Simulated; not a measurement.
Nudged elastic band run: CH₄ClGaO

Input:

```yaml
crystal:
  periodic: [false, false, false]
  atoms:
    - { symbol: Ga, position_ang: [-0.741948, -1.103576, 0.900502] }
    - { symbol: Cl, position_ang: [1.227523, -1.905367, 1.33468] }
    - { symbol: O, position_ang: [-0.774097, 0.324505, -0.177514] }
    - { symbol: C, position_ang: [0.35767, 0.952102, -0.751906] }
    - { symbol: H, position_ang: [1.320205, 0.465416, -0.475095] }
    - { symbol: H, position_ang: [-2.067608, -1.690432, 1.459943] }
    - { symbol: H, position_ang: [0.404954, 2.016216, -0.428942] }
    - { symbol: H, position_ang: [0.273199, 0.941236, -1.861668] }
basis:
  gaussian: { orbitals: def2-SVP }
hamiltonian:
  xc: pbe
neb:
  order_check: false
  images: 7
  f_tol: 0.05
  max_iterations: 60
  final_atoms:
    - { symbol: Ga, position_ang: [-0.60244042, 0.0007838, 0.97660325] }
    - { symbol: Cl, position_ang: [1.47926204, -1.92347286, 0.32828348] }
    - { symbol: O, position_ang: [-1.23590754, 0.0608346, -0.99539855] }
    - { symbol: C, position_ang: [-0.3943866, 1.05807737, -0.74737381] }
    - { symbol: H, position_ang: [2.43986358, -1.17061246, 0.77800042] }
    - { symbol: H, position_ang: [-1.57083257, -1.14421045, 1.46323175] }
    - { symbol: H, position_ang: [-0.77393232, 2.10876978, -0.67470492] }
    - { symbol: H, position_ang: [0.65827183, 1.00993022, -1.12864163] }
  initial_path:
    images:
      - { positions_ang: [[-0.741948, -1.103576, 0.900502], [1.227523, -1.905367, 1.33468], [-0.774097, 0.324505, -0.177514], [0.35767, 0.952102, -0.751906], [1.320205, 0.465416, -0.475095], [-2.067608, -1.690432, 1.459943], [0.404954, 2.016216, -0.428942], [0.273199, 0.941236, -1.861668]] }
      - { positions_ang: [[-0.78058856, -1.02273982, 0.83051223], [1.32357444, -1.78401693, 1.24127893], [-0.85185728, 0.31049808, -0.31037475], [0.33025795, 0.90664211, -0.72957094], [1.28342793, 0.31637143, -0.39642581], [-2.02127743, -1.62289312, 1.50969692], [0.37715586, 1.92902267, -0.32934215], [0.3392051, 0.96721559, -1.81577444]] }
      - { positions_ang: [[-0.81922913, -0.94190365, 0.76052246], [1.41962588, -1.66266685, 1.14787786], [-0.92961757, 0.29649116, -0.4432355], [0.30284591, 0.86118221, -0.70723589], [1.24665085, 0.16732685, -0.31775661], [-1.97494685, -1.55535424, 1.55945083], [0.34935772, 1.84182934, -0.22974229], [0.4052112, 0.99319518, -1.76988087]] }
      - { positions_ang: [[-0.85786969, -0.86106747, 0.6905327], [1.51567731, -1.54131678, 1.0544768], [-1.00737785, 0.28248423, -0.57609625], [0.27543386, 0.81572232, -0.68490083], [1.20987378, 0.01828228, -0.23908742], [-1.92861628, -1.48781536, 1.60920475], [0.32155958, 1.754636, -0.13014244], [0.47121729, 1.01917477, -1.72398731]] }
      - { positions_ang: [[-0.89651026, -0.7802313, 0.62054293], [1.61172875, -1.4199667, 0.96107573], [-1.08513814, 0.26847731, -0.70895699], [0.24802181, 0.77026243, -0.66256577], [1.1730967, -0.13076229, -0.16041823], [-1.8822857, -1.42027648, 1.65895866], [0.29376145, 1.66744267, -0.03054259], [0.53722339, 1.04515437, -1.67809374]] }
      - { positions_ang: [[-0.8229928, -0.58497752, 0.70955801], [1.57861207, -1.54584324, 0.80287766], [-1.12283049, 0.21656663, -0.78056738], [0.08741971, 0.84221616, -0.68376778], [1.48978842, -0.39072483, 0.07418644], [-1.80442242, -1.35125997, 1.61002694], [0.026838, 1.77777445, -0.19158317], [0.5674855, 1.03634833, -1.54073071]] }
      - { positions_ang: [[-0.74947534, -0.38972375, 0.79857309], [1.5454954, -1.67171978, 0.6446796], [-1.16052284, 0.16465595, -0.85217777], [-0.07318239, 0.9141699, -0.70496979], [1.80648014, -0.65068738, 0.3087911], [-1.72655913, -1.28224346, 1.56109521], [-0.24008544, 1.88810622, -0.35262375], [0.59774761, 1.02754229, -1.40336768]] }
      - { positions_ang: [[-0.67595788, -0.19446997, 0.88758817], [1.51237872, -1.79759632, 0.48648154], [-1.19821519, 0.11274528, -0.92378816], [-0.2337845, 0.98612363, -0.7261718], [2.12317186, -0.91064992, 0.54339576], [-1.64869585, -1.21322695, 1.51216348], [-0.50700888, 1.998438, -0.51366434], [0.62800972, 1.01873626, -1.26600466]] }
      - { positions_ang: [[-0.60244042, 0.0007838, 0.97660325], [1.47926204, -1.92347286, 0.32828348], [-1.23590754, 0.0608346, -0.99539855], [-0.3943866, 1.05807737, -0.74737381], [2.43986358, -1.17061246, 0.77800042], [-1.57083257, -1.14421045, 1.46323175], [-0.77393232, 2.10876978, -0.67470492], [0.65827183, 1.00993022, -1.12864163]] }
```

Launched with:

```bash
$ dft run input.yaml --threads 2 --pin off --max-ram 3072MiB --backend cpu --events-out ev --progress --plain --runs-dir out
```

Output, in part (warnings, iteration lines, the closing report on the highest movable image, with atoms numbered from 0):

```
NEB end point (image 0): max|allowed force component| = 2.684e-3 eV/Å (the criterion of neb.relax_end_points is 1.000e-2)
NEB end point (image 8): max|allowed force component| = 2.919e-2 eV/Å (the criterion of neb.relax_end_points is 1.000e-2)
NEB iter   1: max|band force component| = 1.159e1 eV/Å  barrier→ = 5.3073 eV  barrier← = 2.1848 eV  Δτ_max = 0.2000 Å  (270 SCF iters)
NEB iter   2: max|band force component| = 4.187e0 eV/Å  barrier→ = 3.7407 eV  barrier← = 0.6182 eV  Δτ_max = 0.2000 Å  (238 SCF iters)
NEB iter   3: max|band force component| = 1.374e0 eV/Å  barrier→ = 3.2997 eV  barrier← = 0.1773 eV  Δτ_max = 0.2000 Å  (232 SCF iters)
NEB iter   4: max|band force component| = 9.136e-1 eV/Å  barrier→ = 3.2312 eV  barrier← = 0.1088 eV  Δτ_max = 0.1986 Å  (228 SCF iters)
NEB iter   5: max|band force component| = 8.748e-1 eV/Å  barrier→ = 3.3130 eV  barrier← = 0.1906 eV  Δτ_max = 0.0990 Å  (218 SCF iters)
NEB iter   6: max|band force component| = 8.827e-1 eV/Å  barrier→ = 3.2594 eV  barrier← = 0.1369 eV  Δτ_max = 0.0502 Å  (203 SCF iters)
NEB iter   7: max|band force component| = 5.493e-1 eV/Å  barrier→ = 3.2211 eV  barrier← = 0.0986 eV  Δτ_max = 0.0497 Å  (207 SCF iters)
NEB iter   8: max|band force component| = 1.985e-1 eV/Å  barrier→ = 3.2152 eV  barrier← = 0.0928 eV  CI = image 5  Δτ_max = 0.0977 Å  (206 SCF iters)
NEB iter   9: max|band force component| = 3.198e-1 eV/Å  barrier→ = 3.2384 eV  barrier← = 0.1160 eV  CI = image 5  Δτ_max = 0.0475 Å  (206 SCF iters)
NEB iter  10: max|band force component| = 1.522e-1 eV/Å  barrier→ = 3.2291 eV  barrier← = 0.1067 eV  CI = image 5  Δτ_max = 0.0978 Å  (200 SCF iters)
NEB iter  11: max|band force component| = 1.025e-1 eV/Å  barrier→ = 3.2266 eV  barrier← = 0.1041 eV  CI = image 5  Δτ_max = 0.0958 Å  (209 SCF iters)
NEB iter  12: max|band force component| = 6.112e-2 eV/Å  barrier→ = 3.2258 eV  barrier← = 0.1034 eV  CI = image 5  Δτ_max = 0.0975 Å  (195 SCF iters)
NEB iter  13: max|band force component| = 7.052e-2 eV/Å  barrier→ = 3.2254 eV  barrier← = 0.1030 eV  CI = image 5  Δτ_max = 0.0484 Å  (189 SCF iters)
NEB iter  14: max|band force component| = 4.523e-2 eV/Å  barrier→ = 3.2253 eV  barrier← = 0.1028 eV  CI = image 5  Δτ_max = 0.0000 Å  (383 SCF iters)
Total energy: -68018.61374025 eV, -2499.6379502818 hartree
Atom 0 at    -0.772320    -0.494565     0.655504 Å, force    -0.004111     0.006857    -0.020599 eV/Å
Atom 1 at     1.546703    -1.726383     0.392108 Å, force    -0.003601     0.009597    -0.003514 eV/Å
Atom 2 at    -1.091763     0.065449    -1.070545 Å, force    -0.010159    -0.019130     0.017576 eV/Å
Atom 3 at    -0.016308     0.887218    -0.544400 Å, force     0.031321     0.026675     0.000525 eV/Å
Atom 4 at     1.231063    -0.355408     0.252918 Å, force     0.004562    -0.011058     0.001798 eV/Å
Atom 5 at    -1.531237    -1.174388     1.806189 Å, force     0.000396     0.002557    -0.003297 eV/Å
Atom 6 at    -0.285590     1.946895    -0.340237 Å, force    -0.010827    -0.006250     0.001200 eV/Å
Atom 7 at     0.919349     0.851280    -1.151536 Å, force    -0.007580    -0.009247     0.006312 eV/Å
Dipole moment:     0.095287     0.093234     0.409406 e Å
```

It converged. Neighbouring images differ by up to 1.5 eV, so the band resolves the path poorly. A vibrational analysis at the climbing image gives one clearly imaginary mode, 262i cm⁻¹: a first-order saddle point. The orbitals stay closed-shell, which can raise the energy where a bond breaks towards radicals; this wasn't checked here.

Final band (atoms are numbered from 1 in the order of the input):

```json
{"image": "0", "path coordinate (Å)": "0.00", "energy (kJ/mol)": "0.0", "C4–H5 (Å)": "1.11", "Ga1–C4 (Å)": "2.86", "Cl2–H5 (Å)": "2.98"}
{"image": "1", "path coordinate (Å)": "0.66", "energy (kJ/mol)": "3.0", "C4–H5 (Å)": "1.11", "Ga1–C4 (Å)": "2.83", "Cl2–H5 (Å)": "2.98"}
{"image": "2", "path coordinate (Å)": "1.32", "energy (kJ/mol)": "20.2", "C4–H5 (Å)": "1.11", "Ga1–C4 (Å)": "2.72", "Cl2–H5 (Å)": "2.81"}
{"image": "3", "path coordinate (Å)": "1.97", "energy (kJ/mol)": "57.0", "C4–H5 (Å)": "1.13", "Ga1–C4 (Å)": "2.48", "Cl2–H5 (Å)": "2.47"}
{"image": "4", "path coordinate (Å)": "2.63", "energy (kJ/mol)": "204.7", "C4–H5 (Å)": "1.34", "Ga1–C4 (Å)": "2.15", "Cl2–H5 (Å)": "1.93"}
{"image": "5", "path coordinate (Å)": "3.29", "energy (kJ/mol)": "311.2", "C4–H5 (Å)": "1.93", "Ga1–C4 (Å)": "1.98", "Cl2–H5 (Å)": "1.41"}
{"image": "6", "path coordinate (Å)": "4.25", "energy (kJ/mol)": "303.0", "C4–H5 (Å)": "2.68", "Ga1–C4 (Å)": "1.94", "Cl2–H5 (Å)": "1.31"}
{"image": "7", "path coordinate (Å)": "5.20", "energy (kJ/mol)": "301.9", "C4–H5 (Å)": "3.57", "Ga1–C4 (Å)": "1.97", "Cl2–H5 (Å)": "1.30"}
{"image": "8", "path coordinate (Å)": "6.17", "energy (kJ/mol)": "301.3", "C4–H5 (Å)": "3.91", "Ga1–C4 (Å)": "2.03", "Cl2–H5 (Å)": "1.30"}
```

Time of the run: 2.9 min on 2 threads of Arm Neoverse V1, with other jobs on the host, peak memory 0.15 GiB.
